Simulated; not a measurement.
A set of 12 reactions (redistribution), with CCSD(T)/CBS values in kJ/mol:

| reaction | ΔE |
| --- | --- |
| `F[BH][GaH][F]` + `C=[C](F)[GaH2]` → `C=[C]([GaH2])[GaH][F]` + `FBF` | -273.4 |
| `CN[SiH](N)S` + `[CH2]1[NH][GeH2]1` → `CN[SiH2]N` + `[SH][GeH]1[CH2][NH]1` | 31.5 |
| `CB[SiH]([SiH3])Cl` + `B[Te]C` → `B[SiH]([SiH3])Cl` + `CB[Te]C` | 10.0 |
| `[SiH3]N[CH2][GeH3]` + `C[O][In]([NH2])[SH]` → `[NH2][In]([SH])[O][SiH3]` + `CN[CH2][GeH3]` | -99.2 |
| `CN[SiH](N)S` + `[F][AlH][F]` → `N[SiH2]S` + `C[NH][Al]([F])[F]` | -13.1 |
| `O[SiH2][CH2][GeH2][OH]` + `BO[SiH3]` → `[OH][GeH2][O][SiH3]` + `BC[SiH2]O` | 81.6 |
| `BB(N)O` + `[OH][GeH2][SeH]` → `NB(O)[SeH]` + `[BH2][GeH2][OH]` | 3.0 |
| `[SiH3]BOCS` + `B[SiH2][CH2][AlH][CH3]` → `B[SiH2]CB[SiH3]` + `[CH3][AlH][O]CS` | -73.5 |
| `C[CH2][Ge][O]C` + `N[Si]N` → `C[O][Ge][NH2]` + `CC[Si]N` | 16.6 |
| `C[SiH](Cl)C#CO` + `N[CH2][GeH3]` → `C[SiH](Cl)CN` + `OC#[C][GeH3]` | 10.9 |
| `C[SiH2]S[SiH3]` + `BCB(N)[SiH3]` → `BC[SiH2]S[SiH3]` + `CB(N)[SiH3]` | -1.6 |
| `OBSCO` + `C/C=C(\F)[SiH3]` → `CB(O)SCO` + `C=C(F)[SiH3]` | -33.0 |

Isolated molecules relaxed with PBE0-D4/def2-TZVP; ΔE leaves out vibrations. CBS: MP2 limit from def2 TZ/QZ plus the TZ coupled-cluster correction, frozen cores. This one scheme is used for every species. Functionals use def2-TZVPP. B3LYP here is the variant with VWN-RPA as its local correlation; programs differ in this. def2 core potentials past Kr. For Ga, Ge, In, Se, Te outer-core shells are correlated without core-valence functions, which leaves a few kJ/mol of doubt a bond. Scalar relativity is left out up to krypton. Each species was taken in one conformer, which may not be the lowest. Close contacts that the SMILES don't draw, and that count in the energies: H···B 1.28 Å in `B[SiH2]CB[SiH3]`; S···Al 2.56 Å in `[CH3][AlH][O]CS`.

(1) Give the mean, mean absolute and largest difference (level minus CCSD(T)/CBS, kJ/mol) for: PBE-D4, r2SCAN-D4, PBE0-D4, B3LYP-D4, ωB97X-V, B2PLYP, r2SCAN, PBE0, B3LYP, MP2/def2-TZVPP, CCSD/def2-TZVPP, HF/def2-QZVPP, MP2/def2-QZVPP, HF/CBS(def2). (Best estimate.)

The largest T1 diagnostic in the set is 0.015, for `C[O][In]([NH2])[SH]` (customary mark 0.02).

CCSD(T)/CBS is a level of theory with its own doubt, and the functionals carry their triple-zeta basis error, so these figures describe this set and don't rank the functionals.

## Answers

(1) Computed: 
```csv
level,mean,mean absolute,largest
PBE-D4,0.9,9.5,-43.1
r2SCAN-D4,-1.2,6.4,-33.2
PBE0-D4,-0.3,6.5,-32.8
B3LYP-D4,3.7,4.5,17.5
ωB97X-V,2.1,4.2,21.2
B2PLYP,2.3,4.6,14.2
r2SCAN,-1.1,6.6,-32.0
PBE0,0.4,6.8,-26.7
B3LYP,5.2,8.3,25.3
MP2/def2-TZVPP,-3.2,3.4,-17.4
CCSD/def2-TZVPP,0.9,3.4,20.9
HF/def2-QZVPP,7.0,15.2,101.3
MP2/def2-QZVPP,-3.1,3.5,-17.4
HF/CBS(def2),7.0,15.3,101.3
```

Wall times of runs on species here (4 to 15 atoms): PBE-D4/def2-TZVPP single point (47 runs), 0.75 to 10 s each on 2 to 4 threads, plus one NVIDIA H100 GPU for 3 of the runs; r2SCAN-D4/def2-TZVPP single point (47 runs), 1.6 to 23 s each on 2 to 4 threads, plus one NVIDIA H100 GPU for 3 of the runs; MP2/def2-QZVPP single point (43 runs), 4.2 to 58 s each on 2 to 4 threads, plus one NVIDIA H100 GPU for 5 of the runs; PBE0-D4/def2-TZVP vibrational analysis (31 runs), 14 s to 6.7 min each on 2 to 4 threads, plus one NVIDIA H100 GPU for 2 of the runs. They ran on various AMD EPYC, Arm Neoverse and Intel Xeon processors (where recorded). Some hosts and some GPUs were shared with other jobs. The program was a development build.
